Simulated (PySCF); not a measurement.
**Gas-phase XPS of `[BH3-][N+](C)(C)CCC`, computed**

Compound: C5H16BN.
Structure used (PBE0-D3(BJ)/def2-SVP), in Å, numbered top down from 1:
```
atom  x, y, z in Å
B1    -1.8364    0.8848   -1.3170
N2    -0.9474    0.2907   -0.0707
C3    -1.4383   -1.0608    0.2447
C4    -1.1335    1.1733    1.0927
C5     0.4734    0.2614   -0.5061
C6     1.4968   -0.2350    0.5023
C7     2.8973   -0.2111   -0.0927
H8    -1.6491    0.1203   -2.2570
H9    -2.9989    0.8840   -0.9270
H10   -1.4065    2.0135   -1.5282
H11   -2.5142   -0.9992    0.4479
H12   -0.9200   -1.4834    1.1187
H13   -1.2875   -1.7050   -0.6301
H14   -0.7299    2.1649    0.8537
H15   -0.6362    0.7697    1.9875
H16   -2.2093    1.2735    1.2811
H17    0.4975   -0.3558   -1.4164
H18    0.7120    1.2867   -0.8252
H19    1.4767    0.3890    1.4106
H20    1.2561   -1.2617    0.8234
H21    3.6445   -0.5673    0.6311
H22    2.9643   -0.8528   -0.9852
H23    3.1859    0.8072   -0.3969
```

The calculation used PySCF 2.14.0, delta-SCF UKS SCAN, pcX-2 on the ionised atom, pcseg-1 elsewhere, spin-free X2C. These are vertical core ionisation energies against the vacuum level, from separate self-consistent calculations with and without the core hole.

Q: What binding energy does each computed site have?

A: 
```json
{"atom(s)": "B1", "environment": "four-coordinate boron", "level": "B 1s", "binding energy (eV)": "193.31", "above the level's lowest (eV)": "0.00", "count": "1"}
{"atom(s)": "N2", "environment": "nitrogen bonded to B and 3 C", "level": "N 1s", "binding energy (eV)": "406.61", "above the level's lowest (eV)": "0.00", "count": "1"}
{"atom(s)": "C3/C4", "environment": "N-methyl carbon", "level": "C 1s", "binding energy (eV)": "291.87", "above the level's lowest (eV)": "+0.83", "count": "2"}
{"atom(s)": "C5", "environment": "sp3 carbon bound to nitrogen", "level": "C 1s", "binding energy (eV)": "291.69", "above the level's lowest (eV)": "+0.65", "count": "1"}
{"atom(s)": "C6", "environment": "chain CH2 carbon", "level": "C 1s", "binding energy (eV)": "291.10", "above the level's lowest (eV)": "+0.06", "count": "1"}
{"atom(s)": "C7", "environment": "methyl carbon", "level": "C 1s", "binding energy (eV)": "291.04", "above the level's lowest (eV)": "0.00", "count": "1"}
```

Lowest listed C 1s: C7, bonded to C and 3 H. Highest, 0.83 eV above it: C3/C4, bonded to N and 3 H. The widest gap between neighbouring values is 0.59 eV, between 291.10 and 291.69 eV. Summing the Pauling electronegativity differences to the bonded atoms, each weighted by its formal bond order, gives -1.05 for the lowest site and -0.56 for the highest; the largest sum, -0.21, belongs to C5, 0.18 eV below the top.

Q: Which effective nuclear charge Zeff reproduces each element's mean 1s value in the hydrogen-like formula E = 13.606 eV × Zeff²?

A: B (Z = 5): mean 193.3 eV, Zeff = 3.77, Z − Zeff = 1.23; C (Z = 6): mean 291.5 eV, Zeff = 4.63, Z − Zeff = 1.37; N (Z = 7): mean 406.6 eV, Zeff = 5.47, Z − Zeff = 1.53. Means run over the listed sites, weighted by atom count.

Atoms equivalent by their bonding share one computed value, that of the first of them. Isolated species at its PBE0-D3(BJ)/def2-SVP geometry (one conformer only).

Hardware: one thread, Arm Neoverse V2, no GPU (shared host). Cost: 2.4 min.
